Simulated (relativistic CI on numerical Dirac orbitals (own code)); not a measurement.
# Slater and spin-orbit integrals, Th²²⁺

Computed by Dirac-Coulomb-Breit CI, orbitals from a KLI potential per configuration, model QED, unscaled Slater integrals (own radial code, finite nucleus).

Slater integrals F^k, G^k are unscaled and averaged over j, outside the closed core [Kr] 4d10 4f14; ζ comes from projecting the Hamiltonian with its Breit term on Σ l·s of the shell.

- 5s2 5p5 5d: ζ(5p) = 296900, F^2(5p,5d) = 136390, G^1(5p,5d) = 169370, G^3(5p,5d) = 108230, ζ(5d) = 30759 cm⁻¹; <r>(5p) = 0.722, <r^2>(5p) = 0.5827, <r>(5d) = 0.7981, <r^2>(5d) = 0.7145 (bohr units).
- 5s 5p6 5d: G^2(5s,5d) = 124830, ζ(5d) = 30737 cm⁻¹; <r>(5s) = 0.6634, <r^2>(5s) = 0.4903, <r>(5d) = 0.7978, <r^2>(5d) = 0.7141 (bohr units).
- 5s2 5p5 5f: ζ(5p) = 298010, F^2(5p,5f) = 120520, G^2(5p,5f) = 108350, G^4(5p,5f) = 75369, ζ(5f) = 4460.6 cm⁻¹; <r>(5p) = 0.7216, <r^2>(5p) = 0.5821, <r>(5f) = 0.8966, <r^2>(5f) = 0.9103 (bohr units).

In this model ζ of a weakly bound d, f or g electron outside closed shells comes out too small, for d by up to a factor of two or three and at times with the wrong sign; that of an outer p electron is too small as well.

Averages of the first 10 configurations, taken without configuration mixing, which lowers the lowest level and can move excited configurations by several eV; other configurations of the list can lie among them:

```json
{"Configuration": "5s2 5p6", "Parity": "even", "States": "1", "Average energy above the lowest level (eV)": "0.1"}
{"Configuration": "5s2 5p5 5d", "Parity": "odd", "States": "60", "Average energy above the lowest level (eV)": "119.5"}
{"Configuration": "5s 5p6 5d", "Parity": "even", "States": "20", "Average energy above the lowest level (eV)": "225.4"}
{"Configuration": "5s2 5p5 5f", "Parity": "even", "States": "84", "Average energy above the lowest level (eV)": "242.6"}
{"Configuration": "5s 5p6 5f", "Parity": "odd", "States": "28", "Average energy above the lowest level (eV)": "349.0"}
{"Configuration": "5s2 5p5 5g", "Parity": "odd", "States": "108", "Average energy above the lowest level (eV)": "343.5"}
{"Configuration": "5s2 5p5 6s", "Parity": "odd", "States": "12", "Average energy above the lowest level (eV)": "236.8"}
{"Configuration": "5s 5p6 5g", "Parity": "even", "States": "36", "Average energy above the lowest level (eV)": "450.2"}
{"Configuration": "5s2 5p5 6p", "Parity": "even", "States": "36", "Average energy above the lowest level (eV)": "279.4"}
{"Configuration": "5p6 5d2", "Parity": "even", "States": "45", "Average energy above the lowest level (eV)": "454.0"}
```

The run behind this took 1.6 s of wall time on one thread of Arm Neoverse V1. The host was shared with other jobs, which can slow a run.
